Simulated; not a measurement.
The numbers below are computed, except where a source is named.
All-electron atom: Cm+ in [Rn] 5f8 7s1 (not the ground configuration). Code: a radial shooting solver on a logarithmic mesh with Libxc functionals. Model: scalar-relativistic Kohn-Sham, r2SCAN, spin-unpolarised, spherical densities, finite nucleus; meta-GGA in the generalised Kohn-Sham scheme; Fermi nuclear charge, rms radius 5.8153 fm.

Normalised radial functions P(r) = r R(r), r in bohr:

r,5s
0.0009955,0.1712
0.00136,0.2045
0.001873,0.2407
0.002579,0.2753
0.003552,0.3018
0.004891,0.3097
0.006682,0.2849
0.009203,0.2088
0.01267,0.0675
0.01745,-0.1337
0.02403,-0.3465
0.0331,-0.4604
0.04522,-0.3379
0.06227,0.0784
0.08575,0.5542
0.1181,0.5619
0.1626,-0.1612
0.2222,-0.8838
0.306,-0.5010
0.4214,0.8363
0.5803,1.5637
0.7991,1.0795
1.092,0.3706
1.503,0.0586
2.07,0.0038
2.851,0.0001
3.926,0.0000
5.364,0.0000
7.387,0.0000
10.17,0.0000

5s: eigenvalue -379.85 eV, 4 radial nodes at r = 0.0142, 0.0593, 0.154, 0.348 bohr, <r> = 0.615 bohr, 90 % of the charge inside 0.867 bohr.

Timing: the calculation behind this took 0.23 s of wall time on one thread (processor not recorded).
